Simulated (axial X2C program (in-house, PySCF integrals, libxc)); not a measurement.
**What spin–orbit coupling does to AtS⁻**

All values were computed with an in-house all-electron X2C program for linear molecules (integrals from PySCF). Spin-free means the one-electron spin-free X2C Hamiltonian; two-component (2c) means X2C with spin–orbit coupling and atomic mean-field two-electron Coulomb and Gaunt terms, so the difference of the two also holds small scalar two-electron terms. Basis: At dyall-acv3z [13s15p11d6f1g], S dyall-av3z [9s8p3d2f] (cores contracted in-house); Gaussian nuclei, density fitting, unrestricted open shells. Masses: At 209.987 u, S 31.972 u.

Spin-free state: M_S = 0, Λ = 0 (closed shell); fragments At- + S.

```json
{"level": "PBE0", "Re (Å)": "2.492", "ωe (cm⁻¹)": "324.9", "De (eV)": "1.738", "μ (D)": "-6.24"}
{"level": "HF", "Re (Å)": "2.514", "ωe (cm⁻¹)": "314.1", "De (eV)": "0.061", "μ (D)": "-6.07"}
{"level": "MP2", "Re (Å)": "2.491", "ωe (cm⁻¹)": "337.7", "De (eV)": "1.704", "μ (D)": "n/a"}
{"level": "CCSD", "Re (Å)": "2.521", "ωe (cm⁻¹)": "312.5", "De (eV)": "1.485", "μ (D)": "n/a"}
{"level": "CCSD(T)", "Re (Å)": "2.528", "ωe (cm⁻¹)": "307.2", "De (eV)": "1.603", "μ (D)": "n/a"}
{"level": "r2SCAN0", "Re (Å)": "2.487", "ωe (cm⁻¹)": "328.6", "De (eV)": "1.550", "μ (D)": "-6.26"}
```

Correlated methods: 14 electrons correlated (number of frozen shells: At 5 s, 4 p, 3 d, 1 f; S 2 s, 1 p), 262 virtual spin orbitals or spinors in MP2, 90 natural virtuals in coupled cluster.

Dipoles are positive if S is the positive end and refer to the centre of mass.

Two-component determinant lowest at the distance of the search:

Ω = 0 (closed shell); fragments At- + S.

| level | Re (Å) | ωe (cm⁻¹) | De (eV) | μ (D) |
| --- | --- | --- | --- | --- |
| PBE0 | 2.522 | 307.2 | 1.860 | -6.76 |
| HF | 2.537 | 303.4 | 0.137 | -6.56 |
| MP2 | 2.520 | 320.6 | 1.795 | n/a |
| CCSD | 2.549 | 296.8 | 1.572 | n/a |
| CCSD(T) | 2.558 | 290.4 | 1.691 | n/a |
| r2SCAN0 | 2.515 | 312.2 | 1.672 | -6.76 |

(1) From the two tables, how do the constants change at the CCSD(T) level (2c against spin-free)?

One determinant describes the state; a PBE0 search over occupations chose it and may have missed a lower one. The closed shell is kept restricted, so the energy runs too high when the bond is stretched far. De is counted from the lowest determinant-based energies of the atoms at the same level, without counterpoise correction. CCSD and (T) use frozen natural virtuals with an MP2 correction for the truncation; (T) itself is uncorrected, so its De runs slightly low. A 2c atom that is not at its ground J level misses part of its spin–orbit lowering, and De is too large by that part (0.04 eV or less for light atoms). This holds for PBE0, r2SCAN0. The functionals have no current-density term, which raises determinants with orbital currents, atoms included. With the outer-core shells frozen, correlated bond lengths of heavy atoms tend to come out a few hundredths of an ångström too long. Hartree–Fock gets electron affinities wrong, so its lowest charge split need not be the true one.

Results:

(1) At the CCSD(T) level Re rises by 0.030 Å and ωe goes down by 16.8 cm⁻¹; De changes by 0.088 eV.

Timing: 10 timed runs behind this (inputs of 2 atoms) needed 3.4 to 40 s of wall time each (median 8.9 s), on one thread of AMD EPYC 7B13 (Zen 3). The hosts were shared with other jobs.
